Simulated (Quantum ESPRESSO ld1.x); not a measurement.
Species: At36+. Configuration: [Kr] 4d10 4f3. Calculated with ld1.x of Quantum ESPRESSO 7.5: scalar-relativistic Kohn-Sham, LDA (Slater exchange, VWN5 correlation), spin-polarised, spherical densities, point nucleus; open shells are filled with parallel spins first.

Unscreened Slater integrals over Kohn-Sham orbitals (hartree). They are taken over the spin-up orbitals. Empty in this configuration: 5d, 5f, 5p, 5s.

integral,value
"F0(5f,5f)",1.2844
"F2(5f,5f)",0.65778
"F4(5f,5f)",0.45191
"F6(5f,5f)",0.34404
"F0(5f,5d)",1.2917
"F2(5f,5d)",0.66222
"F4(5f,5d)",0.45567
"G1(5f,5d)",0.80542
"G3(5f,5d)",0.52557
"G5(5f,5d)",0.38905
"F0(5f,5p)",1.3170
"F2(5f,5p)",0.67931
"G2(5f,5p)",0.64193
"G4(5f,5p)",0.45471
"F0(5f,5s)",1.3489
"G3(5f,5s)",0.53086
"F0(5d,5d)",1.3034
"F2(5d,5d)",0.67891
"F4(5d,5d)",0.47222
"F0(5d,5p)",1.3291
"F2(5d,5p)",0.69632
"G1(5d,5p)",0.88465
"G3(5d,5p)",0.56564
"F0(5d,5s)",1.3612
"G2(5d,5s)",0.67665
"F0(5p,5p)",1.3580
"F2(5p,5p)",0.72187
"F0(5p,5s)",1.3933
"G1(5p,5s)",0.93706
"F0(5s,5s)",1.4333

Cost: the calculation behind this took 1 s of wall time on one thread (processor not recorded).
